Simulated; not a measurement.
Isomers of CH₈AlNSi, relaxed with PBE0-D4/def2-TZVP; electronic energies, one conformer each and not always the lowest. Functionals use def2-TZVPP; CBS adds triple-zeta CCSD(T) − MP2 to the MP2 limit of def2-TZVPP and def2-QZVPP.

Q: Order them by energy at frozen-core CCSD(T)/CBS, lowest first. (An estimate is asked.)
A. `C[SiH](N)[AlH2]`
B. `[CH3][Al]([NH2])[SiH3]`
C. `C[NH][AlH][SiH3]`
D. `CN[SiH2][AlH2]`
E. `C[SiH2][NH][AlH2]`
F. `N[CH]([AlH2])[SiH3]`

A: E (0.0 kcal/mol), B (11.0 kcal/mol), A (29.7 kcal/mol), C (31.9 kcal/mol), D (50.1 kcal/mol), F (61.9 kcal/mol).

Q: How do r2SCAN-D4, B2PLYP, PBE0-D4, HF/CBS(def2) place them (kcal/mol, against `C[SiH2][NH][AlH2]`)? (Best estimate.)

A: the program gave:
| isomer | r2SCAN-D4 | B2PLYP | PBE0-D4 | HF/CBS(def2) |
| --- | --- | --- | --- | --- |
| `C[SiH](N)[AlH2]` | 29.2 | 30.5 | 26.0 | 31.9 |
| `N[CH]([AlH2])[SiH3]` | 61.8 | 62.7 | 58.6 | 65.2 |
| `CN[SiH2][AlH2]` | 49.7 | 50.4 | 45.8 | 50.1 |
| `C[NH][AlH][SiH3]` | 30.7 | 31.7 | 28.0 | 34.2 |
| `[CH3][Al]([NH2])[SiH3]` | 9.4 | 11.3 | 7.9 | 15.7 |

Wall-clock times of runs on species here (12 atoms): PBE0-D4/def2-TZVPP single point (6 runs), 2.7 to 3.6 s each; PBE0-D4/def2-TZVP vibrational analysis (2 runs), 2.1 to 2.3 min each. They ran on 4 threads of Arm Neoverse V1 or Intel Xeon Platinum 8375C. The hosts were shared with other jobs. The program was a development build.
